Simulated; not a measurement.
Charge is removed step by step from the 6d (averaged over the sub-levels emptied) level of neutral dubnium, starting from [Rn] 5f14 6d3 7s2. All-electron calculation, Dirac Kohn-Sham, PBE, spin-unpolarised, spherical densities, finite nucleus; open shells are shared between the two j in proportion to 2j + 1; Fermi nuclear charge, rms radius 5.96 fm (estimated from 0.836 A^(1/3) + 0.57 fm). Program: a radial shooting solver on a logarithmic mesh with Libxc functionals.

| removed (e) | E - E(0) (eV) | eigenvalue (eV) | E minus straight line (eV) |
|---|---|---|---|
| 0 | 0.000 | -2.991 | 0.000 |
| 0.25 | 0.963 | -4.736 | -0.707 |
| 0.5 | 2.378 | -6.607 | -0.962 |
| 0.75 | 4.276 | -8.589 | -0.735 |
| 1 | 6.681 | -10.670 | 0.000 |

Removing the whole electron costs 6.681 eV by Delta-SCF, against 2.991 eV from minus the eigenvalue at the starting occupation. Slater's transition state (half an electron removed) gives 6.607 eV. Integrating minus the eigenvalue over the occupation (Janak's theorem) gives 6.681 eV. The mean slope of the eigenvalue, de/dn, is 7.68 eV per electron. Ionisation energy of Db in the NIST Atomic Spectra Database: 6.8 eV (theoretical).

Beside tabulated values, note that spin-unpolarised runs miss the spin-polarisation part of the exchange energy of open shells.

Cost: 5 timed runs behind this took 0.23 s of wall time each, on one thread (processor not recorded).
